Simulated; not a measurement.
A set of 12 reactions (group exchange), with CCSD(T)/CBS values in kJ/mol:

```json
{"reaction": "`C#C[SiH2]S[SiH3]` + `[CH]1=[CH][GeH2]1` → `[SiH3][C]1=[CH][GeH2]1` + `C#C[SiH2]S`", "ΔE": "40.9"}
{"reaction": "`[F][Cd][SH]` + CH₄ → `[CH3][Cd][SH]` + H–F", "ΔE": "56.4"}
{"reaction": "`C=C(C)[SiH2]F` + `CCC` → `C=C(C)CCC` + `F[SiH3]`", "ΔE": "30.9"}
{"reaction": "`C[SiH](S)O[SiH3]` + CH₄ → `C[SiH](C)O[SiH3]` + H₂S", "ΔE": "72.1"}
{"reaction": "`[CH3][In]([SiH3])[Cl]` + `N=C(N)N` → `[CH3][In]([NH2])[Cl]` + `N=C(N)[SiH3]`", "ΔE": "20.7"}
{"reaction": "`[CH3][GaH][CH2]O` + `C/N=C\\[SiH3]` → `[CH3][GaH]/[N]=C\\[SiH3]` + `CCO`", "ΔE": "-95.7"}
{"reaction": "`OC(CF)C(F)F` + `CF` → `FCC(CF)C(F)F` + H₂O", "ΔE": "-57.5"}
{"reaction": "`C[Te]C` + BH₃ → `B[Te]C` + CH₄", "ΔE": "-130.0"}
{"reaction": "`C[Te]C` + `OBO` → `C[Te]B(O)O` + CH₄", "ΔE": "-75.3"}
{"reaction": "`NB([SiH3])C[SiH3]` + `BC` → `BCB(N)[SiH3]` + `C[SiH3]`", "ΔE": "-4.7"}
{"reaction": "`CCSSCC` + `CCC#N` → `CCCCC#N` + `CCSS`", "ΔE": "5.8"}
{"reaction": "`C=N[SiH](O)Br` + BH₃ → `B[SiH](Br)N=C` + H₂O", "ΔE": "114.3"}
```

Gas-phase electronic energies from the program, PBE0-D4/def2-TZVP geometries. CBS: MP2 limit from def2 TZ/QZ plus the TZ coupled-cluster correction, frozen cores. This one scheme is used for every species. Double bonds are as drawn, so ΔE can hold a change between cis and trans. Functionals use def2-TZVPP. B3LYP here is the variant with VWN-RPA as its local correlation; programs differ in this. def2 core potentials past Kr. For Br, Cd, Ga, Ge, In, Te outer-core shells are correlated without core-valence functions, which leaves a few kJ/mol of doubt a bond. Scalar relativity is left out up to krypton. One conformer a species, not always the lowest. Close contacts that the SMILES don't draw, and that count in the energies: Br···B 2.40 Å in `B[SiH](Br)N=C`.

Task: Give the mean, mean absolute and largest difference (level minus CCSD(T)/CBS, kJ/mol) for: r2SCAN-D4, B3LYP-D4, ωB97M-V, r2SCAN, PBE0, HF/def2-TZVPP, MP2/def2-TZVPP, SCS-MP2/def2-TZVPP, CCSD/def2-TZVPP, CCSD(T)/def2-TZVPP, HF/def2-QZVPP, HF/CBS(def2), MP2/CBS(def2), CCSD/CBS(def2). (Estimate.)

Result: Computed: 
```
             level  mean  mean absolute  largest
         r2SCAN-D4   1.3            6.9     16.7
          B3LYP-D4   3.3            3.9     11.2
           ωB97M-V   2.8            3.2     10.5
            r2SCAN   1.5            7.0     16.9
              PBE0   1.1            6.7     25.1
     HF/def2-TZVPP  11.0           15.5     60.4
    MP2/def2-TZVPP  -2.0            3.9    -18.6
SCS-MP2/def2-TZVPP   0.9            3.7     16.4
   CCSD/def2-TZVPP   0.7            3.8     11.0
CCSD(T)/def2-TZVPP  -1.0            2.6     -7.6
     HF/def2-QZVPP  11.4           16.2     61.8
      HF/CBS(def2)  11.4           16.3     62.0
     MP2/CBS(def2)  -1.0            3.7    -11.0
    CCSD/CBS(def2)   1.6            2.6      9.0
```

The largest T1 diagnostic in the set is 0.016, for `[F][Cd][SH]` (customary mark 0.02).

CCSD(T)/CBS is a level of theory with its own doubt, and the functionals carry their triple-zeta basis error, so these figures describe this set and don't rank the functionals.

Wall-clock times of runs on species here (2 to 18 atoms): PBE0-D4/def2-TZVPP single point (42 runs), 0.15 to 7.5 s each on 2 to 8 threads, plus one NVIDIA H100 GPU for 6 of the runs; r2SCAN-D4/def2-TZVPP single point (42 runs), 0.45 to 10 s each on 2 to 8 threads, plus one NVIDIA H100 GPU for 6 of the runs; CCSD(T)/def2-QZVPP single point (9 runs), 0.75 to 23 s each on 2 threads, plus one NVIDIA H100 GPU for 2 of the runs; wB97M-V/def2-TZVPP single point (42 runs), 0.55 to 23 s each on 2 to 8 threads, plus one NVIDIA H100 GPU for 6 of the runs; PBE0-D4/def2-TZVP relaxation (42 runs), 0.6 s to 6.5 min each on 2 to 8 threads, plus one NVIDIA H100 GPU for 6 of the runs; PBE0-D4/def2-TZVP vibrational analysis (32 runs), 0.8 s to 4.4 min each on 2 to 8 threads, plus one NVIDIA H100 GPU for 3 of the runs. They ran on various AMD EPYC, Arm Neoverse and Intel Xeon processors (where recorded). Some hosts and some GPUs were shared, and the program was a development build.
